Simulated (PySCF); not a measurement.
Compound: C3H6BFSe.
SMILES: `FB[C@H]1CC[Se]1`

Torsions of this conformer, `[F:1][BH:2][C@H:3]1[CH2:4][CH2:5][Se:6]1`: F1–B2–C3–C4 9°.

The closed-shell ground state was solved at several levels (PySCF, density fitting, gas phase). The structure is a single PBE0-D3(BJ)/def2-SVP conformer in the gas phase; no vibrational or solvent corrections. Relativistic effects, spin–orbit coupling among them, are left out although an element past zinc is present.

```csv
level,basis functions,HOMO (eV),LUMO (eV),gap (eV),dipole (D)
PBE0/def2-SVP,132,-6.73,-0.91,5.82,2.32
wB97X-D/pcSseg-1,156,-8.63,0.74,9.37,2.32
PBE0/pcSseg-0,82,-6.99,-1.05,5.94,2.38
PBE0/aug-cc-pVDZ,205,-6.77,-1.18,5.59,2.39
LC-wPBE/pcSseg-1,156,-9.42,1.24,10.66,2.28
PBE0/pcSseg-2,327,-6.80,-1.14,5.66,2.41
PBE0/cc-pVDZ,127,-6.67,-0.86,5.81,2.30
```

What might mPW1PW91/pcSseg-1 (156 basis functions) give for the same quantities?

HOMO -6.86 eV, LUMO -1.08 eV, gap 5.78 eV, dipole 2.37 D.

Over all these levels, which gives the widest orbital gap and which the narrowest?

LC-wPBE/pcSseg-1 (range-separated hybrid) has the widest, 10.66 eV, and PBE0/aug-cc-pVDZ (global hybrid, 25 % exact exchange) the narrowest, 5.59 eV. Functional and basis both differ between the two, so the spread mixes both effects.

How much does the basis alone move the frontier levels among the 5 PBE0 rows?

The HOMO by 0.32 eV and the LUMO by 0.32 eV. By rising basis size (HOMO, LUMO in eV): pcSseg-0 -6.99, -1.05; cc-pVDZ -6.67, -0.86; def2-SVP -6.73, -0.91; aug-cc-pVDZ -6.77, -1.18; pcSseg-2 -6.80, -1.14.

How far do the dipole and the HOMO energy spread over the levels?

The dipole runs from 2.28 to 2.41 D (mean 2.35 D) and the HOMO from -9.42 to -6.67 eV.

Time and hardware: 8 timed runs behind this (inputs of 12 atoms) took 6.8 to 58 s of wall time each (median 16 s), on one thread of Arm Neoverse V2. For example: PBE0/pcSseg-0 NMR shielding, 6.8 s; PBE0/def2-SVP NMR shielding, 12 s; mPW1PW91/pcSseg-1 NMR shielding, 14 s; wB97X-D/pcSseg-1 NMR shielding, 19 s; PBE0/aug-cc-pVDZ NMR shielding, 27 s; PBE0/pcSseg-2 NMR shielding, 58 s. Each time covers all that its run computed. The hosts were shared, so the times are rough.
